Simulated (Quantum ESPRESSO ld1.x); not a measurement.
Input file for ld1.x (Quantum ESPRESSO 7.5):

```
 &input
    zed=101.0,
    iswitch=1,
    rel=2,
    dft='RXC-VWN',
    config='[Ar] 3d8',
    rel_dist='energy',
    lsmall=.true.,
    prefix='ld1',
    max_out_wfc=37,
    file_charge='ld1.rho',
 /
```

Output (excerpt):

```
     Program LD1 v.7.5 starts

     --------------------------- All-electron run ----------------------------

     dirac relativistic calculation

     atomic number is101.00
     dft =RXC-VWN   lsd =0 sic =0 latt =0  beta=0.20 tr2=1.0E-14
     Exchange-correlation= RXC-VWN
                           (   3   2   0   0   0   0   0)
     mesh =2153 r(mesh) =  99.57185 a.u. xmin = -8.00 dx = 0.00800
     1 Ry =  13.60569312 eV, c = 137.03599908

     n l j   nl                  e(Ry)          e(Ha)          e(eV)
     Spin orbit split results
     1 0 0.5 1S 1( 2.00)    -11077.5654     -5538.7827   -150717.9554
     2 0 0.5 2S 1( 2.00)     -2474.5981     -1237.2991    -33668.6229
     2 1 0.5 2P 1( 2.00)     -2408.1697     -1204.0849    -32764.8183
     2 1 1.5 2P 1( 4.00)     -1959.0776      -979.5388    -26654.6088
     3 0 0.5 3S 1( 2.00)      -915.9389      -457.9694    -12461.9832
     3 1 0.5 3P 1( 2.00)      -888.1389      -444.0694    -12083.7449
     3 1 1.5 3P 1( 4.00)      -774.7431      -387.3716    -10540.9172
     3 2 1.5 3D 1( 4.00)      -736.4631      -368.2316    -10020.0910
     3 2 2.5 3D 1( 4.00)      -714.0353      -357.0177     -9714.9454
     Averaged results
     1 0     1S 1( 2.00)    -11077.5654     -5538.7827   -150717.9554
     2 0     2S 1( 2.00)     -2474.5981     -1237.2991    -33668.6229
     2 1     2P 1( 6.00)     -2108.7750     -1054.3875    -28691.3453
     3 0     3S 1( 2.00)      -915.9389      -457.9694    -12461.9832
     3 1     3P 1( 6.00)      -812.5417      -406.2709    -11055.1931
     3 2     3D 1( 8.00)      -723.0064      -361.5032     -9837.0037

     final scf error:  5.0E-15 reached in  19 iterations

     Etot =  -59674.350350 Ry,  -29837.175175 Ha, -811910.898172 eV

     Ekin =   80390.619186 Ry,   40195.309593 Ha, 1093770.094619 eV
     Encl = -147081.103896 Ry,  -73540.551948 Ha,-2001140.363807 eV
     Eh   =    7503.011969 Ry,    3751.505984 Ha,  102083.678343 eV
     Exc  =    -486.877608 Ry,    -243.438804 Ha,   -6624.307327 eV
```

Run on one thread of a shared host, so times are rough (Intel(R) Xeon(R) Processor @ 2.60GHz): 0.62 s of CPU time, 0.66 s wall, 19 iterations on 2153 mesh points.
